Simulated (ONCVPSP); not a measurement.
## What one change does to a pseudopotential (Fm (Z = 100), ONCV)

Fm, optimised norm-conserving Vanderbilt (ONCV), made with ONCVPSP 4.0.1 (PBE, fully relativistic). Core [Xe] 4f14 5d10, reference 5f12 6s2 6p6 7s2. Waves: 6s+7s: rc 1.95 bohr, ncon 3, nbas 8, qcut 6.3 1/bohr, 2 projectors; 6p: rc 2.40 bohr, ncon 5, nbas 10, qcut 5.7 1/bohr, 3 projectors, debl 1.1 Ha; d scattering state at 0.15 Ha: rc 1.90 bohr, ncon 3, nbas 6, qcut 5.9 1/bohr, 1 projector; 5f: rc 1.15 bohr, ncon 4, nbas 8, qcut 12.5 1/bohr, 2 projectors, debl 1.2 Ha. Local part: polynomial inside 0.95 bohr (lpopt 3, dvloc0 3 Ha). Core correction: Teter function, fcfact 4, rcfact 1.65.

Open shells are filled in proportion to 2j + 1.

In the d channel the program set the typed energies aside and used 0.050 Ha (j = l + 1/2; the other j can differ).

Change: core correction Teter function, fcfact 4, rcfact 1.2.

Cutoffs: the cutoffs (Ha) at which the residual kinetic energy of the hardest occupied pseudo-wave falls to 1 and 0.1 mHa per electron; they do not see the model core or the augmentation charge, which bear on the density cutoff. Errors are all-electron minus pseudo energies relative to the spin-unpolarised reference configuration.

Predict the effect on cutoff, ghosts and configuration errors.

The potential gets neither clearly harder nor softer (71 Ha and 94 Ha → 71 Ha and 94 Ha); both files keep a bound ghost (s); of the 4 tests that both files solve, the error grows in 1 and shrinks in 2 by more than 15 % and 0.3 meV (median size 9.0 → 3.2 meV). A model core, the more so a compact one, raises the density cutoff, which this test does not measure.

| quantity | base | changed |
| --- | --- | --- |
| cutoff, loose | 71 Ha | 71 Ha |
| cutoff, tight | 94 Ha | 94 Ha |
| bound ghosts | s | s |
| GHOST(+) flags under 300 eV | d5/2 at 13.3 eV, d3/2 at 26.4 eV, p3/2 at 76.1 eV, p1/2 at 135.8 eV | d5/2 at 13.3 eV, d3/2 at 26.4 eV, p3/2 at 76.1 eV, p1/2 at 135.8 eV |
| error for 5f12 6s2 6p6 7s1, meV [ΔE 6.76 eV] | +0.3 | +0.8 |
| error for 5f12 6s2 6p6 7s0, meV [ΔE 19.41 eV] | -2.0 | +2.2 |
| error for 5f11 6s2 6p6 7s0, meV [ΔE 46.23 eV] | -16 | +4.2 |
| error for 5f12 6s1 6p6 7s2, meV [ΔE 65.55 eV] | -35 | -13 |
| s: phases at 1.98 bohr within 0.05 rad from the reference energy up to (Ha; the scan ends near 5) | to the end of the scan | to the end of the scan |
| p3/2: phases at 2.43 bohr within 0.05 rad from the reference energy up to (Ha; the scan ends near 5) | to the end of the scan | to the end of the scan |
| p1/2: phases at 2.43 bohr within 0.05 rad from the reference energy up to (Ha; the scan ends near 5) | 4.8 | 4.8 |
| d5/2: phases at 1.93 bohr within 0.05 rad from the reference energy up to (Ha; the scan ends near 5) | 0.4 | 0.4 |
| d3/2: phases at 1.93 bohr within 0.05 rad from the reference energy up to (Ha; the scan ends near 5) | 0.7 | 0.7 |
| f7/2: phases at 1.17 bohr within 0.05 rad from the reference energy up to (Ha; the scan ends near 5) | to the end of the scan | to the end of the scan |
| f5/2: phases at 1.17 bohr within 0.05 rad from the reference energy up to (Ha; the scan ends near 5) | to the end of the scan | to the end of the scan |
| rms error of d²Exc/dni dnj with the model core, mHa | 1.48 | 3.96 |

 A true bound ghost makes a file unfit for plane-wave use even where its test errors are small: the radial tests pick states by their node count and pass the ghost by.

Run times: of two timed runs behind this, the shorter took 10 s of wall time and the longer 11 s, on one thread (processor not recorded).
